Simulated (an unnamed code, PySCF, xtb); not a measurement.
Stretching the Ge1–H2 bond in CH4Ge (SMILES [CH3][GeH]) (multiplicity 1 held, fragments rigid). Energies count from the point at 1.605 Å.
Geometry at that point (charge 0, multiplicity 1):
```xyz
6

Ge    -0.264    -0.202     0.314
H     -1.283    -0.578    -0.869
C      1.007     0.726    -0.932
H      1.877     1.130    -0.417
H      0.483     1.536    -1.450
H      1.336     0.025    -1.706
```

```tsv
level	energy at R = 5.138 Å (kcal/mol)	cost
GFN2-xTB	85.93	-
R-HF/3-21G	148.46	-
U-HF/LANL2DZ	50.14	-
R-HF/cc-pVTZ	135.86	-
U-HF/cc-pVTZ	52.82	-
R-PBE/cc-pVTZ	91.76	×1
U-PBE/cc-pVTZ	70.61	-
R-r2SCAN/cc-pVTZ	99.82	×2
U-r2SCAN/cc-pVTZ	71.25	-
R-B3LYP/cc-pVTZ	100.62	×1
U-B3LYP/cc-pVTZ	72.52	-
R-wB97X-V/cc-pVTZ	129.42	×3
U-wB97X-V/cc-pVTZ	73.75	-
R-MP2/cc-pVTZ	106.71	-
U-MP2/cc-pVTZ	66.16	-
R-SCS-MP2/cc-pVTZ	100.48	-
U-SCS-MP2/cc-pVTZ	68.14	-
R-CCSD/cc-pVTZ	81.69	-
U-CCSD/cc-pVTZ	71.66	-
R-CCSD(T)/cc-pVTZ	48.51	×4
U-CCSD(T)/cc-pVTZ	72.14	-
CASSCF(2,2)/cc-pVTZ	63.88	-
SC-NEVPT2 on CASSCF(2,2)/cc-pVTZ	67.98	-
FIC-NEVPT4(SD) on CASSCF(2,2)/cc-pVTZ	71.04	-
FIC-MRCISD on CASSCF(2,2)/cc-pVTZ	71.13	-
FIC-MRCISD+Q on CASSCF(2,2)/cc-pVTZ	72.18	-
```

The rows run from 48.51 (R-CCSD(T)/cc-pVTZ) to 148.46 kcal/mol (R-HF/3-21G). In cc-pVTZ the value moves R-HF 135.86, R-MP2 106.71, R-CCSD 81.69, R-CCSD(T) 48.51, a shift of -87.34 from R-HF to R-CCSD(T). At this length restricted coupled cluster fails: R-CCSD ends too high and R-CCSD(T) has turned over and lies far too low, so neither is the bond's true energy (U-CCSD(T) gives 72.14, FIC-MRCISD+Q 72.18). The 4 U-functionals in cc-pVTZ without D3 or D4 span 3.13, from U-PBE to U-wB97X-V.

R- and RO- levels are restricted; in cc, def2 and unpolarised 6-31G sets they are followed outwards from rest. Unrestricted levels (U-) break spin symmetry where that is lower. Active spaces are followed from a long bond inwards. Curves can end on different states.

Frozen-core correlation. Filled d and f shells under p-block atoms count as core. Rows in 3-21G, LANL2DZ carry no dispersion term and start afresh at each structure; the Pople sets are all-electron and without relativity. LANL2DZ brings its own core potentials from Na on.

Doubts at one or more of the structures used: a restricted determinant that unrestricted orbitals would lower (R-HF/3-21G, R-HF/cc-pVTZ, R-PBE/cc-pVTZ, R-r2SCAN/cc-pVTZ, R-B3LYP/cc-pVTZ, R-wB97X-V/cc-pVTZ, R-MP2/cc-pVTZ, R-SCS-MP2/cc-pVTZ, R-CCSD/cc-pVTZ, R-CCSD(T)/cc-pVTZ); a spin-contaminated determinant (U-HF/LANL2DZ, U-HF/cc-pVTZ, U-PBE/cc-pVTZ, U-r2SCAN/cc-pVTZ, U-B3LYP/cc-pVTZ, U-wB97X-V/cc-pVTZ, U-MP2/cc-pVTZ, U-SCS-MP2/cc-pVTZ, U-CCSD/cc-pVTZ, U-CCSD(T)/cc-pVTZ); other coupled-cluster roots lie near (R-CCSD/cc-pVTZ, R-CCSD(T)/cc-pVTZ); T1 above 0.05 (R-CCSD/cc-pVTZ, U-CCSD/cc-pVTZ, R-CCSD(T)/cc-pVTZ, U-CCSD(T)/cc-pVTZ).

Run with the unnamed code; PySCF for 3-21G rows, LANL2DZ rows; xtb for the GFN methods.  The GFN methods have no spin term and hold the electronic entropy of 300 K.

Costs are rough ratios of core time to R-PBE/cc-pVTZ (about 2.8 s over the structures, on one shared machine); a dash marks a level with no comparable run of its own.
